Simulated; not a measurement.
Pt II, configuration [Xe] 4f14 5d8 6d1 (not the ground configuration). Calculated with a radial shooting solver on a logarithmic mesh with Libxc functionals: Dirac Kohn-Sham, revPBE, spin-unpolarised, spherical densities, finite nucleus; open shells fill j = l - 1/2 first; Fermi nuclear charge, rms radius 5.427 fm.

Normalised radial functions P(r) = r R(r) (large component), r in bohr:

r,5p1/2,5p3/2,5d3/2
0.00239,0.0224,0.0067,0.0001
0.003317,0.0329,0.0122,0.0003
0.004605,0.0488,0.0217,0.0006
0.006393,0.0728,0.0379,0.0014
0.008874,0.1078,0.0642,0.0032
0.01232,0.1559,0.1046,0.0070
0.0171,0.2152,0.1605,0.0154
0.02374,0.2732,0.2257,0.0327
0.03296,0.2992,0.2766,0.0657
0.04575,0.2420,0.2653,0.1216
0.06351,0.0561,0.1340,0.1993
0.08816,-0.2271,-0.1234,0.2712
0.1224,-0.4200,-0.3669,0.2684
0.1699,-0.2535,-0.3224,0.1094
0.2358,0.2727,0.1224,-0.1893
0.3274,0.6224,0.5617,-0.4149
0.4545,0.2280,0.3708,-0.2931
0.6309,-0.6454,-0.4160,0.1822
0.8758,-1.1481,-1.0416,0.6879
1.216,-0.9346,-0.9955,0.8913
1.688,-0.4367,-0.5426,0.7462
2.343,-0.1158,-0.1729,0.4439
3.252,-0.0155,-0.0293,0.1838
4.515,-0.0008,-0.0022,0.0485
6.268,0.0000,-0.0001,0.0073
8.701,0.0000,0.0000,0.0005
12.08,0.0000,0.0000,0.0000
16.77,0.0000,0.0000,0.0000

5p1/2: eigenvalue -82.440 eV, 3 radial nodes at r = 0.0681, 0.202, 0.498 bohr, <r> = 1.03 bohr, 90 % of the charge inside 1.50 bohr. 5p3/2: eigenvalue -67.474 eV, 3 radial nodes at r = 0.0764, 0.219, 0.538 bohr, <r> = 1.13 bohr, 90 % of the charge inside 1.64 bohr. 5d3/2: eigenvalue -21.599 eV, 2 radial nodes at r = 0.194, 0.565 bohr, <r> = 1.53 bohr, 90 % of the charge inside 2.35 bohr.

The calculation behind this needed 0.18 s of wall time on one thread of Arm Neoverse V2. The host was shared with other jobs, which can slow a run.
